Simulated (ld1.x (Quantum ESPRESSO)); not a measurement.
Logarithmic derivatives: gadolinium, PAW

```json
{"Element": "Gd (Z = 64)", "Generator": "ld1.x (Quantum ESPRESSO) 7.5", "Type": "PAW", "Functional": "PBE", "Relativity": "scalar-relativistic", "Frozen core": "[Kr] 4d10", "Valence charge": "18", "Reference configuration": "4f7 5s2 5p6 5d1 6s1.75 6p0.25", "Partial waves": "5s (bound): rcut 1.75, rcutus 2.20 bohr; 6s (bound): rcut 1.75, rcutus 2.20 bohr; 5p (bound): rcut 2.05, rcutus 2.35 bohr; 6p (bound): rcut 2.05, rcutus 2.35 bohr; 5d (bound): rcut 3.70, rcutus 4.05 bohr; 5d channel at 3.35 Ry: rcut 3.70, rcutus 4.05 bohr; 4f (bound): rcut 0.95, rcutus 1.25 bohr; 4f channel at 0.3 Ry: rcut 0.95, rcutus 1.25 bohr", "Local potential": "all-electron potential smoothed inside 2.10 bohr (lloc = -1)", "Core correction": "Bessel-smoothed model core, default radius (core density twice the valence density)", "Augmentation charge": "PSQ, inside the norm-conserving radii"}
```

The phase is arctan(r·u′/u) with u = r·R(r), unwrapped; energies in Ry, scanned from -6 to 5 Ry. A pole is an energy at which the radial function vanishes at the test radius. The pseudo phase is shifted by a multiple of π to meet the all-electron one at the reference energy, and phase errors are pseudo minus all-electron; the curves can meet again beyond the range given. Levels narrower than the energy grid can be missing from the lists of poles.

| channel | radius (bohr) | reference energy (Ry) | poles, all-electron | poles, pseudo | unbroken range about the reference energy with phases within 0.05 rad | phase error 1 Ry above the reference energy (rad) |
| --- | --- | --- | --- | --- | --- | --- |
| s | 4.41 | -0.32 | 0.15, 3.08 | 0.15, 3.09 | below 4.8 | +0.000 |
| d | 4.41 | -0.21 | -0.08, 1.94 | -0.07, 2.01 | below 0.4 | +0.495 |
| f | 4.41 | -0.66 | 1.45, 3.87 | 1.45, 3.88 | the whole range | +0.000 |

The ghost test of this file was not conclusive. Its overlap operator is not positive definite in a basis up to 400 Ry (lowest eigenvalue p -0.09), so the file is unfit for use: the generalised eigenproblem breaks down once the basis is large enough, and its test numbers describe a broken file.

Phases in the s channel:

| E (Ry) | all-electron | pseudo |
| --- | --- | --- |
| -6.00 | 1.475 | 1.475 |
| -5.74 | 1.472 | 1.472 |
| -5.48 | 1.470 | 1.470 |
| -5.22 | 1.467 | 1.467 |
| -4.96 | 1.464 | 1.464 |
| -4.70 | 1.461 | 1.461 |
| -4.44 | 1.457 | 1.457 |
| -4.18 | 1.454 | 1.454 |
| -3.92 | 1.449 | 1.449 |
| -3.66 | 1.448 | 1.448 |
| -3.40 | 1.439 | 1.439 |
| -3.14 | 1.433 | 1.433 |
| -2.88 | 1.425 | 1.425 |
| -2.62 | 1.417 | 1.417 |
| -2.36 | 1.406 | 1.406 |
| -2.10 | 1.393 | 1.393 |
| -1.84 | 1.376 | 1.376 |
| -1.58 | 1.353 | 1.353 |
| -1.32 | 1.320 | 1.320 |
| -1.06 | 1.264 | 1.264 |
| -0.80 | 1.145 | 1.145 |
| -0.54 | 0.702 | 0.702 |
| -0.28 | -1.012 | -1.012 |
| -0.02 | -1.470 | -1.470 |
| 0.24 | -1.606 | -1.606 |
| 0.50 | -1.693 | -1.693 |
| 0.76 | -1.785 | -1.784 |
| 1.02 | -1.938 | -1.937 |
| 1.28 | -2.387 | -2.381 |
| 1.54 | -3.781 | -3.771 |
| 1.80 | -4.358 | -4.355 |
| 2.06 | -4.525 | -4.523 |
| 2.32 | -4.604 | -4.602 |
| 2.58 | -4.652 | -4.651 |
| 2.84 | -4.687 | -4.685 |
| 3.10 | -4.715 | -4.713 |
| 3.36 | -4.740 | -4.739 |
| 3.62 | -4.766 | -4.764 |
| 3.88 | -4.795 | -4.792 |
| 4.14 | -4.833 | -4.827 |
| 4.40 | -4.889 | -4.879 |
| 4.66 | -4.996 | -4.972 |
| 4.92 | -5.309 | -5.215 |

The run behind this needed 2 s of wall time on one thread (processor not recorded).
